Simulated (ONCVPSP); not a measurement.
# Pseudopotential generation for K: ONCV, PBE, fully relativistic.

The input file (ONCVPSP 4.0.1):

```
# ATOM AND REFERENCE CONFIGURATION
# atsym  z   nc   nv     iexc    psfile
  K 19.00    3    3        4      upf
#
#   n    l    f
    1    0    2.00
    2    0    2.00
    2    1    6.00
    3    0    2.00
    3    1    6.00
    4    0    1.00
#
# PSEUDOPOTENTIAL AND OPTIMIZATION
# lmax
    2
#
#   l,   rc,      ep,       ncon, nbas, qcut
    0    2.35    0.00    3    7    5.90
    1    1.60    0.00    4    8    8.10
    2    2.20    0.02    4    7    3.70
#
# LOCAL POTENTIAL
# lloc, lpopt,  rc(5),   dvloc0
    4    5    1.25    1.00
#
# VANDERBILT-KLEINMAN-BYLANDER PROJECTORs
# l, nproj, debl
    0    2    1.70
    1    1    0.70
    2    2    2.80
#
# MODEL CORE CHARGE
# icmod, fcfact, rcfact
    1    0.30    0.00
#
# LOG DERIVATIVE ANALYSIS
# epsh1, epsh2, depsh
   -3.00    5.00    0.02
#
# OUTPUT GRID
# rlmax, drl
    6.00    0.01
#
# TEST CONFIGURATIONS
# ncnf
    4
# nvcnf
#   n    l    f
    3
    3    0    2.00
    3    1    6.00
    4    0    0.00
#
    3
    3    0    2.00
    3    1    6.00
    4    0    0.50
#
    4
    3    0    2.00
    3    1    6.00
    4    0    0.00
    4    1    1.00
#
    3
    3    0    2.00
    3    1    5.00
    4    0    1.00
#
```

Command:

```bash
oncvpspr.x < K.dat > K.out
```

The program printed (shortened: citation, most of the input echo, consistency checks and plot data are left out):

```
ONCVPSP  (Optimized Norm-Conservinng Vanderbilt PSeudopotential)
relativistic version 4.0.1

#   n    l    f        energy (Ha)
    1    0    2.00    -1.2942353D+02
    2    0    2.00    -1.2985243D+01
    2    1    6.00    -1.0256564D+01    -1.0362847D+01
    3    0    2.00    -1.2987074D+00
    3    1    6.00    -6.8805281D-01    -6.9785100D-01
    4    0    1.00    -8.5220655D-02

Reference configufation results
  iterations    25
  all-electron total energy (Ha)   -6.02089959D+02

Begin loop to  construct optimized pseudo wave functions
and semi-local pseudopoentials for all angular momenta

Calculating optimized projector #   1

 for l=   0

    Fraction of norm inside rc  0.969861
    Optimizing pswf for qcut=   5.91 a_B^-1,  ecut=  17.44 Ha
    Residual kinetic energy error=  3.73D-08 Ha

    Energy error per electron        Cutoff
         Ha          eV             Ha
         0.01000     0.27211        3.29
         0.00100     0.02721        5.88
         0.00010     0.00272       10.60
         0.00001     0.00027       12.98

Calculating optimized projector #   2

 for l=   0

    Fraction of norm inside rc  0.045372
    Optimizing pswf for qcut=   5.91 a_B^-1,  ecut=  17.44 Ha
    Residual kinetic energy error=  4.66D-09 Ha

    Energy error per electron        Cutoff
         Ha          eV             Ha
         0.01000     0.27211        2.11
         0.00100     0.02721        3.57
         0.00010     0.00272        9.26
         0.00001     0.00027       12.51

Calculating optimized projector #   1

 for l=   1

    Fraction of norm inside rc  0.668877
    Optimizing pswf for qcut=   8.11 a_B^-1,  ecut=  32.91 Ha
    Residual kinetic energy error=  3.50D-07 Ha

    Energy error per electron        Cutoff
         Ha          eV             Ha
         0.01000     0.27211        8.50
         0.00100     0.02721       11.29
         0.00010     0.00272       20.73
         0.00001     0.00027       26.75

Calculating optimized projector #   1

 for l=   1

    Fraction of norm inside rc  0.674306
    Optimizing pswf for qcut=   8.11 a_B^-1,  ecut=  32.91 Ha
    Residual kinetic energy error=  3.38D-07 Ha

    Energy error per electron        Cutoff
         Ha          eV             Ha
         0.01000     0.27211        8.62
         0.00100     0.02721       11.41
         0.00010     0.00272       20.15
         0.00001     0.00027       26.62

   Wellstate for l =  2  n =  3 kap= -3
     eigenvalue =   0.0200
     asymptotic potential =   0.5200
     half-point radius = 22.3508

   Wellstate for l =  2  n =  6 kap= -3
     eigenvalue =   2.8200
     asymptotic potential =   3.3200
     half-point radius =  4.4428

Calculating optimized projector #   1

 for l=   2

    Fraction of norm inside rc  0.101292
    Optimizing pswf for qcut=   3.70 a_B^-1,  ecut=   6.86 Ha
    Residual kinetic energy error=  8.29D-03 Ha

    Energy error per electron        Cutoff
         Ha          eV             Ha
         0.01000     0.27211        6.59
         0.00100     0.02721       25.41
         0.00010     0.00272       34.45
         0.00001     0.00027       41.88

Calculating optimized projector #   2

 for l=   2

    Fraction of norm inside rc  0.181680
    Optimizing pswf for qcut=   3.70 a_B^-1,  ecut=   6.86 Ha
    Residual kinetic energy error=  4.96D-01 Ha

    Energy error per electron        Cutoff
         Ha          eV             Ha
         0.01000     0.27211       25.54
         0.00100     0.02721       45.21
         0.00010     0.00272       51.62
         0.00001     0.00027       65.99

   Wellstate for l =  2  n =  3 kap=  2
     eigenvalue =   0.0200

   Wellstate for l =  2  n =  6 kap=  2
     eigenvalue =   2.8199

Calculating optimized projector #   1

 for l=   2

    Fraction of norm inside rc  0.102027
    Optimizing pswf for qcut=   3.70 a_B^-1,  ecut=   6.86 Ha
    Residual kinetic energy error=  8.39D-03 Ha

    Energy error per electron        Cutoff
         Ha          eV             Ha
         0.01000     0.27211        6.61
         0.00100     0.02721       25.50
         0.00010     0.00272       34.48
         0.00001     0.00027       42.24

Calculating optimized projector #   2

 for l=   2

    Fraction of norm inside rc  0.181818
    Optimizing pswf for qcut=   3.70 a_B^-1,  ecut=   6.86 Ha
    Residual kinetic energy error=  4.97D-01 Ha

    Energy error per electron        Cutoff
         Ha          eV             Ha
         0.01000     0.27211       25.59
         0.00100     0.02721       45.23
         0.00010     0.00272       51.64
         0.00001     0.00027       66.02

Construct Vanderbilt / Kleinmman-Bylander projectors

B matrix Hermiticity error, ll=  0  kap= -1
   1   2    3.8612D-05

  Orthonormal projector coefficients  4.5082E+00  7.0204E-01

B matrix Hermiticity error, ll=  2  kap= -3
   1   2    1.3044D-05

  Orthonormal projector coefficients -4.2212E+00 -3.4963E+00

B matrix Hermiticity error, ll=  2  kap=  2
   1   2    1.3119D-05

  Orthonormal projector coefficients -4.2255E+00 -3.4953E+00

 Orthonormal scalar projector coefficients, l =  1
  1.4710E+00  2.5089E-05

 Orthonormal spin-orbit projector coefficients, l =  1
  2.4411E-02 -3.0238E-03

 Orthonormal scalar projector coefficients, l =  2
 -4.2229E+00 -3.4959E+00 -8.2053E-07 -8.0808E-08

 Orthonormal spin-orbit projector coefficients, l =  2
  1.9802E-03 -1.6567E-03  1.1164E-03 -1.1878E-04

Model core correction analysis
  based on d2Exc/dn_idn_j

d2excae - all-electron derivatives

   -2.891597D-02   -2.516117D-02   -9.843804D-04
   -2.517470D-02   -2.309780D-02   -9.228006D-04
   -1.022752D-03   -9.837825D-04   -1.275758D-04

d2excps - pseudofunction derivatives with no core correction

   -4.364704D-02   -3.364065D-02   -1.732416D-03
   -3.363082D-02   -3.169732D-02   -1.340927D-03
   -1.703946D-03   -1.294682D-03   -2.058775D-04

rms 2nd derivative error    6.957530E-03

Polynomial model core charge

d2excps - pseudofunction derivatives with core correction

   -3.440468D-02   -3.133513D-02   -1.236911D-03
   -3.132495D-02   -3.110659D-02   -1.206634D-03
   -1.207842D-03   -1.160368D-03   -1.798348D-04

rms 2nd derivative error    4.351532E-03

Pseudoatom total energy  -28.607350

Diagnostic tests using Vanderbilt-Kleinman-Bylander pseudopotentials
  relativistic with J = L +/- 1/2 projectors

   l  kap   rcore       rmatch      e in        delta e    norm test   slope test

   0  -1   2.3548739   2.4263730  -1.2987074   0.0000005   1.0000732   1.0000652
   0  -1   2.3548739   2.4263730  -0.0852207   0.0000006   1.0000140   1.0000065

   1  -2   1.6058201   1.6545763  -0.6880528  -0.0000073   0.9999967   1.0000173
   1   1   1.6058201   1.6545763  -0.6978510  -0.0000010   0.9999996   1.0000004

   2  -3   2.2049049   2.2718506   0.0200000   0.0000003   1.0000159   1.0000159
   2   2   2.2049049   2.2718506   0.0199358   0.0000010   1.0000170   1.0000170
   2  -3   2.2049049   2.2718506   2.8200000   0.0000233   1.0000561   1.0000561
   2   2   2.2049049   2.2718506   2.8195550   0.0000238   1.0000566   1.0000566

Diagnostic tests using Vanderbilt-Kleinman-Bylander pseudopotentials
  relativistic with scalar and spin-orbit non-local projectors

   l  kap   rcore       rmatch      e in        delta e    norm test   slope test

   0  -1   2.3548739   2.4263730  -1.2987074   0.0000005   1.0000732   1.0000652
   0  -1   2.3548739   2.4263730  -0.0852207   0.0000006   1.0000140   1.0000065

   1  -2   1.6058201   1.6545763  -0.6880528  -0.0000140   0.9999979   1.0000070
   1   1   1.6058201   1.6545763  -0.6978510  -0.0000077   1.0000008   0.9999904

   2  -3   2.2049049   2.2718506   0.0200000   0.0000004   1.0000158   1.0000158
   2   2   2.2049049   2.2718506   0.0199358   0.0000011   1.0000169   1.0000169
   2  -3   2.2049049   2.2718506   2.8200000   0.0000236   1.0000561   1.0000561
   2   2   2.2049049   2.2718506   2.8195550   0.0000240   1.0000566   1.0000566

Ghost test for J = L + 1/2

 Testing for bound ghosts
   n   l    E NL Schr. Eq   E Basis Diag.   E Cutoff

   1   0       -1.298707       -1.298704     34.35
   2   0       -0.085220       -0.044331     34.35

   2   1       -0.688060       -0.687038     86.14

 Testing for highly-localized positive-energy ghosts
       l    <radius>/rc     E Basis Diag.   E Cutoff

Ghost test for J = L - 1/2

 Testing for bound ghosts
   n   l    E NL Schr. Eq   E Basis Diag.   E Cutoff

   1   0       -1.298707       -1.298704     34.35
   2   0       -0.085220       -0.044331     34.35

   2   1       -0.697852       -0.696887     86.14

 Testing for highly-localized positive-energy ghosts
       l    <radius>/rc     E Basis Diag.   E Cutoff

Test configuration 0

   n   l kap    f        eae           eps        diff
   1   0  -1  2.0000 -129.42352945
   2   0  -1  2.0000  -12.98524344
   2   1  -2  4.0000  -10.25656356
   2   1   1  2.0000  -10.36284722
   3   0  -1  2.0000   -1.29870736   -1.29870689    4.67E-07
   3   1  -2  4.0000   -0.68805281   -0.68806015   -7.34E-06
   3   1   1  2.0000   -0.69785100   -0.69785199   -9.94E-07
   4   0  -1  1.0000   -0.08522066   -0.08522009    5.68E-07

    Total energies and differences
      AE_ref= -6.02089959E+02  AE_tst= -6.02089959E+02  dif=  0.00E+00
      PS_ref= -2.86073498E+01  PS_tst= -2.86073498E+01  dif=  4.26E-14
      PSP excitation error= -4.26E-14

Test configuration 1

   n   l kap    f        eae           eps        diff
   1   0  -1  2.0000 -129.65055084
   2   0  -1  2.0000  -13.21178140
   2   1  -2  4.0000  -10.48311000
   2   1   1  2.0000  -10.58939679
   3   0  -1  2.0000   -1.52321125   -1.52356952   -3.58E-04
   3   1  -2  4.0000   -0.91111030   -0.91117699   -6.67E-05
   3   1   1  2.0000   -0.92098006   -0.92104532   -6.53E-05
   4   0  -1  0.0000   -0.22834496   -0.22834496    0.00E+00

    Total energies and differences
      AE_ref= -6.02089959E+02  AE_tst= -6.01931436E+02  dif=  1.59E-01
      PS_ref= -2.86073498E+01  PS_tst= -2.84488207E+01  dif=  1.59E-01
      PSP excitation error= -6.04E-06

Test configuration 2

   n   l kap    f        eae           eps        diff
   1   0  -1  2.0000 -129.52819866
   2   0  -1  2.0000  -13.08970464
   2   1  -2  4.0000  -10.36103258
   2   1   1  2.0000  -10.46731764
   3   0  -1  2.0000   -1.40236311   -1.40249062   -1.28E-04
   3   1  -2  4.0000   -0.79124650   -0.79126890   -2.24E-05
   3   1   1  2.0000   -0.80106796   -0.80108569   -1.77E-05
   4   0  -1  0.5000   -0.15740048   -0.15740448   -4.00E-06

    Total energies and differences
      AE_ref= -6.02089959E+02  AE_tst= -6.02029638E+02  dif=  6.03E-02
      PS_ref= -2.86073498E+01  PS_tst= -2.85470289E+01  dif=  6.03E-02
      PSP excitation error= -5.36E-07

Test configuration 3

   n   l kap    f        eae           eps        diff
   1   0  -1  2.0000 -129.47847287
   2   0  -1  2.0000  -13.04021705
   2   1  -2  4.0000  -10.31148654
   2   1   1  2.0000  -10.41776943
   3   0  -1  2.0000   -1.35310598   -1.35321905   -1.13E-04
   3   1  -2  4.0000   -0.74163609   -0.74153911    9.70E-05
   3   1   1  2.0000   -0.75147354   -0.75137488    9.87E-05
   4   0  -1  0.0000   -0.10968572   -0.22834496   -1.19E-01
   4   1  -2  0.6667   -0.05088093   -0.05089140   -1.05E-05
   4   1   1  0.3333   -0.05117927   -0.05118965   -1.04E-05

    Total energies and differences
      AE_ref= -6.02089959E+02  AE_tst= -6.02032904E+02  dif=  5.71E-02
      PS_ref= -2.86073498E+01  PS_tst= -2.85503537E+01  dif=  5.70E-02
      PSP excitation error=  5.90E-05

Test configuration 4

   n   l kap    f        eae           eps        diff
   1   0  -1  2.0000 -130.00320556
   2   0  -1  2.0000  -13.54543132
   2   1  -2  4.0000  -10.81914005
   2   1   1  2.0000  -10.92557249
   3   0  -1  2.0000   -1.78029858   -1.78234225   -2.04E-03
   3   1  -2  3.3333   -1.15062441   -1.14880037    1.82E-03
   3   1   1  1.6667   -1.16142549   -1.15956827    1.86E-03
   4   0  -1  1.0000   -0.31608685   -0.31612317   -3.63E-05

    Total energies and differences
      AE_ref= -6.02089959E+02  AE_tst= -6.01173780E+02  dif=  9.16E-01
      PS_ref= -2.86073498E+01  PS_tst= -2.76919681E+01  dif=  9.15E-01
      PSP excitation error=  7.97E-04
```

The run took about 5.4 s on one core of a shared server CPU.
